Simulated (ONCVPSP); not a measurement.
PBEsol ONCV dataset for arsenic (As), scalar-relativistic all-electron reference.

- Element: arsenic
- Generator: ONCVPSP 4.0.1
- Type: optimised norm-conserving Vanderbilt (ONCV)
- Functional: PBEsol
- Relativity: scalar-relativistic
- Frozen core: [Ne] 3s2
- Valence charge: 21
- Reference configuration: 3p6 3d10 4s2 4p2 (charge +1)
- Partial waves: 4s: rc 1.25 bohr, ncon 4, nbas 7, qcut 5.5 1/bohr, 1 projector; 3p+4p: rc 1.10 bohr, ncon 4, nbas 8, qcut 9.8 1/bohr, 2 projectors; 3d: rc 0.90 bohr, ncon 3, nbas 8, qcut 15.5 1/bohr, 2 projectors, debl 3.9 Ha; f scattering state at 0.14 Ha: rc 1.25 bohr, ncon 4, nbas 8, qcut 9.6 1/bohr, 1 projector
- Local potential: polynomial inside 0.55 bohr (lpopt 4, dvloc0 6 Ha)
- Core correction: Teter function, fcfact 4.25, rcfact 1.15

All-electron outer shells of the reference configuration (PBEsol, scalar-relativistic, ld1.x):

```tsv
shell	level (eV)	outermost node (bohr)	outermost maximum (bohr)
2p	-1312.82	–	0.14
3s	-199.69	0.25	0.52
3p	-143.25	0.22	0.52
3d	-50.41	–	0.47
4s	-23.38	0.73	1.59
4p	-13.36	0.78	1.90
```

Does the generator finish with these settings?

No. ONCVPSP 4.0.1 stopped with "optimize: ERROR ps0norm > uunorm, code will stop": the continuity conditions at rc already need more norm inside rc than the all-electron wave has, so norm conservation cannot be met. It happened in the s channel.

Timing: the ONCVPSP run behind this lasted 0.15 s of wall time on one thread (processor not recorded).
